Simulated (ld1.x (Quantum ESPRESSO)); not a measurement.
# Scattering properties, PAW potential for dysprosium (Dy)

ld1.x (Quantum ESPRESSO) 7.5 input, shortened:

```
&input
   title='Dy', zed=66., rel=2, dft='PZ', iswitch=3,
   config='[Xe] 4f10 5d0 6s1.5 6p0.5', rel_dist='average'
 /
 &inputp
   pseudotype=3, lpaw=.true., tm=.true., lloc=-2, rcloc=2.10,
   nlcc=.false.,
   which_augfun='GAUSS', rmatch_augfun=0.95
 /
8
5S  1  0   2.00   0.00  1.80  2.20  0.0
6S  2  0   1.50   0.00  1.80  2.20  0.0
5P  2  1   6.00   0.00  2.25  2.55  0.0
6P  3  1   0.50   0.00  2.25  2.55  0.0
5D  3  2   0.00   0.00  2.90  3.75  0.0
5D  3  2   0.00   3.20  2.90  3.75  0.0
4F  4  3  10.00   0.00  1.30  1.60  0.0
4F  4  3   0.00   0.25  1.30  1.60  0.0
 &test
   configts(1)='4f10 5s2 5p6 5d0 6s1.5 6p0.5'
 /
```

Open shells are filled in proportion to 2j + 1 (rel_dist='average').

The phase is arctan(r·u′/u) with u = r·R(r), unwrapped; energies in Ry, scanned from -6 to 5 Ry. A pole is an energy at which the radial function vanishes at the test radius. The pseudo phase is shifted by a multiple of π to meet the all-electron one at the reference energy, and phase errors are pseudo minus all-electron; the curves can meet again beyond the range given. Levels narrower than the energy grid can be missing from the lists of poles.

| channel | radius (bohr) | reference energy (Ry) | poles, all-electron | poles, pseudo | unbroken range about the reference energy with phases within 0.05 rad | phase error 1 Ry above the reference energy (rad) |
| --- | --- | --- | --- | --- | --- | --- |
| p1/2 | 4.07 | -0.13 | -2.16, 0.95, 4.67 | -2.16, 0.94, 4.27 | below 2.1 | -0.001 |
| p3/2 | 4.07 | -0.11 | -1.81, 1.13, 4.95 | -1.81, 1.12, 4.38 | below 2.3 | -0.002 |
| d3/2 | 4.07 | -0.15 | 0.07, 2.46 | 0.07, 2.48 | below 0.7 | +0.091 |
| d5/2 | 4.07 | -0.13 | 0.10, 2.51 | 0.11, 2.52 | below 0.8 | +0.063 |
| f5/2 | 4.07 | -0.33 | 1.77, 4.69 | 1.77, 4.73 | the whole range | +0.000 |

The ghost test of this file was not conclusive.

Phases in the p3/2 channel:

| E (Ry) | all-electron | pseudo |
| --- | --- | --- |
| -6.00 | 1.467 | 1.467 |
| -5.74 | 1.465 | 1.465 |
| -5.48 | 1.462 | 1.462 |
| -5.22 | 1.459 | 1.459 |
| -4.96 | 1.456 | 1.456 |
| -4.70 | 1.453 | 1.453 |
| -4.44 | 1.449 | 1.449 |
| -4.18 | 1.445 | 1.445 |
| -3.92 | 1.440 | 1.440 |
| -3.66 | 1.435 | 1.435 |
| -3.40 | 1.429 | 1.429 |
| -3.14 | 1.423 | 1.423 |
| -2.88 | 1.415 | 1.415 |
| -2.62 | 1.405 | 1.405 |
| -2.36 | 1.393 | 1.393 |
| -2.10 | 1.373 | 1.373 |
| -1.84 | 0.574 | 0.574 |
| -1.58 | -1.770 | -1.770 |
| -1.32 | -1.803 | -1.803 |
| -1.06 | -1.841 | -1.841 |
| -0.80 | -1.896 | -1.896 |
| -0.54 | -1.993 | -1.993 |
| -0.28 | -2.212 | -2.212 |
| -0.02 | -2.935 | -2.935 |
| 0.24 | -4.083 | -4.083 |
| 0.50 | -4.464 | -4.465 |
| 0.76 | -4.609 | -4.610 |
| 1.02 | -4.688 | -4.690 |
| 1.28 | -4.744 | -4.747 |
| 1.54 | -4.793 | -4.798 |
| 1.80 | -4.845 | -4.855 |
| 2.06 | -4.914 | -4.936 |
| 2.32 | -5.029 | -5.094 |
| 2.58 | -5.312 | -5.623 |
| 2.84 | -6.350 | -7.061 |
| 3.10 | -7.318 | -7.534 |
| 3.36 | -7.578 | -7.678 |
| 3.62 | -7.684 | -7.750 |
| 3.88 | -7.742 | -7.795 |
| 4.14 | -7.781 | -7.828 |
| 4.40 | -7.809 | -7.856 |
| 4.66 | -7.832 | -7.882 |
| 4.92 | -7.852 | -7.910 |

Timing: the run behind this took 3.8 s (wall time) on one thread (processor not recorded).
